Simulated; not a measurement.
Consider the substitution at a C–O bond: `C[O][Al]([OH])[Br]` + `N=CCO` → `COCC=N` + `[OH][Al]([OH])[Br]`.

Calculated with an electronic-structure code (gas phase, PBE0-D4/def2-TZVP geometries, no zero-point term in ΔE). CCSD(T)/CBS adds triple-zeta CCSD(T) − MP2 to the extrapolated MP2 energy (def2 sets, frozen cores). DFT in def2-TZVPP. For Br outer-core shells are correlated without core-valence functions, which leaves a few kJ/mol of doubt a bond. Scalar relativity is left out up to krypton. One conformer a species, not always the lowest.

| level | ΔE (kJ/mol) |
| --- | --- |
| PBE0 | 6.1 |
| MP2/def2-TZVPP | -0.8 |
| SCS-MP2/def2-TZVPP | -1.6 |
| SCS-MP2/def2-QZVPP | -0.9 |

Question: What does CCSD(T)/CBS give? (An estimate is asked.)

Answer: The calculation gave: -0.3 kJ/mol. The listed levels differ from it by 6.4, -0.5, -1.3, -0.6 kJ/mol.

Largest T1 diagnostic among the species: 0.012.

In def2-TZVPP, CCSD(T) changes the Hartree–Fock value by −3.6 kJ/mol (the triples alone add −0.7 kJ/mol) and MP2 changes it by −3.2 kJ/mol.

CCSD(T)/CBS has its own doubt, a few kJ/mol and more with outer-core shells, so smaller differences from it don't rank the levels.

Wall times of runs on species here (6 to 12 atoms): PBE0-D4/def2-TZVPP single point (4 runs), 2.4 to 3 s each; PBE0-D4/def2-TZVP vibrational analysis (3 runs), 88 s to 1.9 min each. They ran on 2 to 4 threads of Arm Neoverse V1 or Intel Xeon at 2.6 GHz (where recorded). Some hosts were shared, so the times are rough. The program was a development build.
